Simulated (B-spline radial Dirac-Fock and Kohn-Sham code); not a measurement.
**Compton profile of Ra⁶⁸⁺**

System: radium as Ra⁶⁸⁺, [Ar] 3d2.

The computed values come from a B-spline atomic structure program: the impulse approximation on relativistic Hartree-Fock (Dirac-Fock) wave functions, averaged over the configuration. pz is in atomic units of momentum; subshell profiles are per electron, for a selection of subshells; open shells are spread over both j values by their weights.

| pz | J total | J 2p3/2 | J 3p3/2 | J 3d3/2 | J 3d5/2 |
| --- | --- | --- | --- | --- | --- |
| 0 | 0.5395 | 0.0158 | 0.0367 | 0.0236 | 0.0242 |
| 0.8 | 0.5382 | 0.0158 | 0.0367 | 0.0236 | 0.0242 |
| 1 | 0.5374 | 0.0158 | 0.0367 | 0.0236 | 0.0242 |
| 1.2 | 0.5365 | 0.0158 | 0.0366 | 0.0236 | 0.0242 |
| 1.4 | 0.5354 | 0.0158 | 0.0366 | 0.0236 | 0.0242 |
| 1.6 | 0.5342 | 0.0158 | 0.0366 | 0.0236 | 0.0242 |
| 1.8 | 0.5328 | 0.0158 | 0.0366 | 0.0236 | 0.0242 |
| 2 | 0.5312 | 0.0158 | 0.0366 | 0.0236 | 0.0242 |
| 2.5 | 0.5265 | 0.0158 | 0.0365 | 0.0236 | 0.0242 |
| 3 | 0.5208 | 0.0158 | 0.0364 | 0.0236 | 0.0242 |
| 4 | 0.5063 | 0.0158 | 0.0360 | 0.0236 | 0.0242 |
| 5 | 0.4880 | 0.0158 | 0.0351 | 0.0235 | 0.0242 |
| 7 | 0.4415 | 0.0157 | 0.0319 | 0.0233 | 0.0240 |
| 10 | 0.3579 | 0.0154 | 0.0237 | 0.0223 | 0.0228 |
| 15 | 0.2319 | 0.0142 | 0.00955 | 0.0178 | 0.0178 |
| 20 | 0.1550 | 0.0122 | 0.00312 | 0.0115 | 0.0112 |
| 30 | 0.08274 | 0.00732 | 0.00187 | 0.00329 | 0.00300 |
| 40 | 0.04651 | 0.00371 | 0.00136 | 0.000827 | 0.000703 |
| 60 | 0.01686 | 0.000837 | 0.000341 | 6.63e-05 | 4.91e-05 |
| 100 | 0.003975 | 6.01e-05 | 2.27e-05 | 1.59e-06 | < 1e-6 |

J(0) = 0.5395. The 3p3/2 subshell gives the largest part, 27 %.

Mean momentum ⟨p⟩ by subshell (a.u.): 1s1/2 102, 2s1/2 36.8, 2p1/2 47.8, 2p3/2 39.6, 3s1/2 19.7, 3p1/2 23.2, 3p3/2 20.9, 3d3/2 24.9, 3d5/2 24.1.
